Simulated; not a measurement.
Reactions of `[OH][Ga]([F])[Cl]`.

Calculated with an electronic-structure code (gas phase, PBE0-D4/def2-TZVP geometries, no zero-point term in ΔE). CCSD(T)/CBS adds triple-zeta CCSD(T) − MP2 to the extrapolated MP2 energy (def2 sets, frozen cores). This one scheme is used for every species, atoms too. No spin–orbit coupling; open shells (•) take unrestricted orbitals. Spin–orbit coupling would lower the free atoms: a little for Cl, F, O; clearly for Ga. Bonds to Ga are less sure, by a few kJ/mol each and by 10 to 20 or more in all where they break to atoms, as the def2 sets lack core-valence functions. Scalar relativity is left out up to krypton. Each species was taken in one conformer, which may not be the lowest.

```csv
reaction,HF/CBS(def2) (kJ/mol)
`[OH][Ga]([F])[Cl]` → H• + `[O][Ga]([F])[Cl]`•,375
`[OH][Ga]([F])[Cl]` → Cl• + F• + Ga• + H• + O•,1153
`[OH][Ga]([F])[Cl]` + H₂ → `[OH][GaH][Cl]` + H–F,50
`[OH][Ga]([F])[Cl]` + F• → `[O][Ga]([F])[Cl]`• + H–F,-30
`[OH][Ga]([F])[Cl]` + H₂O → `[OH][Ga]([OH])[F]` + HCl,63
`[OH][Ga]([F])[Cl]` + H₂S → `[F][Ga]([SH])[Cl]` + H₂O,-30
`[OH][Ga]([F])[Cl]` + `CNC` → `C[N](C)[Ga]([OH])[F]` + HCl,92
`[OH][Ga]([F])[Cl]` + `O[SiH3]` → `[OH][Ga]([Cl])[O][SiH3]` + H–F,15
`[OH][Ga]([F])[Cl]` + `O=C/C=C\O` → `[F][Ga-]1([Cl])[O]C=CC=[O+]1` + H₂O,-138
`[OH][Ga]([F])[Cl]` + H₂S → `[OH][Ga]([SH])[Cl]` + H–F,4
```

(1) Give the CCSD(T)/CBS values in the same order. (Best estimate.)

Largest T1 diagnostic: 0.018, for `O=C/C=C\O`.

## Answers

(1) Computed: 538, 1687, 43, -58, 56, -41, 62, 1, -118, -22 kJ/mol.

Wall-clock times of runs on species here (2 to 13 atoms): PBE0-D4/def2-TZVP relaxation (17 runs), 0.15 s to 2.6 min each on 2 threads, plus one NVIDIA H100 GPU for 3 of the runs; PBE0-D4/def2-TZVP vibrational analysis (14 runs), 0.15 s to 4.3 min each on 2 threads, plus one NVIDIA H100 GPU for one of the runs. The processor was AMD EPYC 7R13 (where recorded). Some hosts and some GPUs were shared with other jobs. The program was a development build.
